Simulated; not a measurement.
Results of a calculation; reference values are marked as such.
Coherent X-ray form factor from a spherical all-electron density. Code: a radial shooting solver on a logarithmic mesh with Libxc functionals. Model: Dirac Kohn-Sham, PBE, spin-unpolarised, spherical densities, finite nucleus; Fermi nuclear charge, rms radius of each element as measured or else 0.836 A^(1/3) + 0.57 fm.

sin(theta)/lambda (1/angstrom),f0 (electrons)
0.05,60.928
0.1,60.714
0.15,60.360
0.2,59.869
0.25,59.247
0.3,58.500
0.4,56.663
0.5,54.432
0.6,51.890
0.8,46.221
1,40.327
1.25,33.441
1.5,27.653
2,19.858

The species is in the configuration that NIST lists as its ground one. Which atom or ion scatters so?

Answer. The fermium ion Fm39+, [Kr] 4d10 4f14 5s1. Extrapolating in s^2 from the first two rows gives f0(0) = 61.0, near the electron count 61; among species with that count, the fall with angle is slower the higher Z, and the table is that of Z = 100; from so few rows the species is fixed only to a neighbour or two.

Timing: the calculation behind this took 0.14 s (wall time) on one thread (processor not recorded).
